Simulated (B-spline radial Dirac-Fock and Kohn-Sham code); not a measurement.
Hs⁶⁷⁺: eigenvalues, ΔSCF and the reference

System: hassium as Hs⁶⁷⁺ in the configuration [Kr] 4d5 (predicted ground configuration).

The density-functional columns are spherical, spin-unpolarised Dirac-Kohn-Sham results without Breit or QED terms: −ε is minus the orbital energy of the initial state and ΔSCF the difference of two total energies. The reference in the last column comes from relaxed Dirac-Fock hole states (ΔSCF) with Breit and QED corrections and a finite nucleus. All numbers are from a B-spline atomic structure program, in eV; a selection of levels is shown. For the 1s level of heavy atoms much of the gap between ΔSCF and the reference is the Breit and QED part, -1322.0 eV here; for other levels the error of the functional can be larger.

```
level    LDA −ε  LDA ΔSCF  Dirac-Fock
    K  177486.3  178563.1    177214.1
   L1   38717.7   38964.1     38927.0
   L2   37785.6   38105.8     37876.1
   L3   28953.0   29181.1     29147.7
   M1   13160.7   13258.0     13319.6
   M2   12723.2   12828.2     12844.4
   M3   10551.3   10639.2     10677.6
   M4    9882.5    9985.0      9976.3
   M5    9489.9    9587.4      9589.2
   N1    6127.5    6177.9      6197.2
   N2    5925.5    5977.2      5970.2
   N3    5192.3    5237.8      5243.4
 N4,5    4809.8    4856.8      4849.6
```

Values without a named source are computed, but for edge energies of neutral atoms, which are taken from tables.
